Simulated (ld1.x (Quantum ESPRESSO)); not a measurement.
Ranking TM potentials for Np (Z = 93)

All share these settings but for the change named:

```json
{
 "Element": "Np",
 "Generator": "ld1.x (Quantum ESPRESSO) 7.5",
 "Type": "norm-conserving Troullier–Martins (Kleinman–Bylander form)",
 "Functional": "LDA (PZ)",
 "Relativity": "scalar-relativistic",
 "Frozen core": "[Xe] 4f14 5d10",
 "Valence charge": "15",
 "Reference configuration": "5f4 6s2 6p6 6d1 7s0 7p0 (charge +2)",
 "Partial waves": "6p (bound): rc 2.95 bohr; 6d (bound): rc 3.05 bohr; 5f (bound): rc 1.40 bohr; 6s (bound): rc 2.50 bohr",
 "Local potential": "the s channel",
 "Core correction": "Bessel-smoothed model core inside 1.40 bohr"
}
```

Test errors are all-electron minus pseudo excitation energies from the reference, over 5f4 6s2 6p6 6d1 7s2 7p0; 5f4 6s2 6p6 6d1 7s1 7p0; 5f4 6s2 6p6 6d0 7s0 7p0; 5f4 6s2 6p6 6d1 7s0 7p2; 5f3 6s2 6p6 6d0 7s0 7p0; 5f4 6s2 6p6 6d2 7s0 7p0; 5f4 6s1 6p6 6d1 7s2 7p0. None of these files shows a bound ghost.

Of 9 variants that were run, those that failed, showed a ghost or another fault, or gave nearly equal values are left out.

(1) Rank these variants by their largest absolute test error, smallest first.
A. wave 6s (bound): rc 2.50 bohr becomes 6s (bound): rc 2.14 bohr
B. wave 6s (bound): rc 2.50 bohr becomes 6s (bound): rc 1.86 bohr
C. wave 6s (bound): rc 2.50 bohr becomes 6s (bound): rc 1.68 bohr

Answers

(1) C (414.7 meV), B (989.0 meV), A (3264.4 meV).

Time and hardware: 4 timed runs behind this took 3 to 6.8 s of wall time each, on one thread (processor not recorded).
